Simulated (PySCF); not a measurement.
PySCF was given this input:
```python
from pyscf import gto, scf, dft

mol = gto.M(
    atom='''
C    -1.39971709   -0.02774727    1.36922598
C    -0.97812280    0.12996158    0.02429981
C    -1.15233389    1.53356131   -0.53733861
C    -1.49034675   -0.93643955   -0.93293301
As    1.18561052   -0.16271413    0.00291320
H    -1.39896124    0.80490829    2.04952295
H    -1.64575139   -0.99849019    1.76069133
H    -2.21201114    1.76154937   -0.65414947
H    -0.67256403    1.62200928   -1.51394067
H    -0.71436310    2.27203018    0.13412416
H    -1.00997176   -0.84356970   -1.90882687
H    -2.56686577   -0.83152136   -1.06945470
H    -1.28979208   -1.93286927   -0.53933096
H     1.39548342    0.69269203    1.21828712
H     1.11277329   -1.37318878    0.88741642
''',
    basis='cc-pvdz',
    spin=1,
    verbose=4,
)

mf = dft.UKS(mol)
mf.xc = 'b3lyp'
mf = mf.density_fit(auxbasis='def2-universal-jkfit')
mf.kernel()
mf.analyze()
```

Problem. What dipole moment does DF-B3LYP/cc-pVDZ (PySCF) give?

Solution. 0.74 D

Problem. Predict the number of basis functions from DF-B3LYP/cc-pVDZ.

Solution. 133

Problem. Predict the HOMO energy from DF-B3LYP/cc-pVDZ.

Solution. -4.76 eV

Problem. What is the computed <S^2> (DF-B3LYP/cc-pVDZ)?

Solution. 0.762

These values belong to the state on which the SCF converged, which isn't shown to be the lowest.

Problem. Roughly what does it cost on one core?

Solution. very roughly 25 core-seconds.
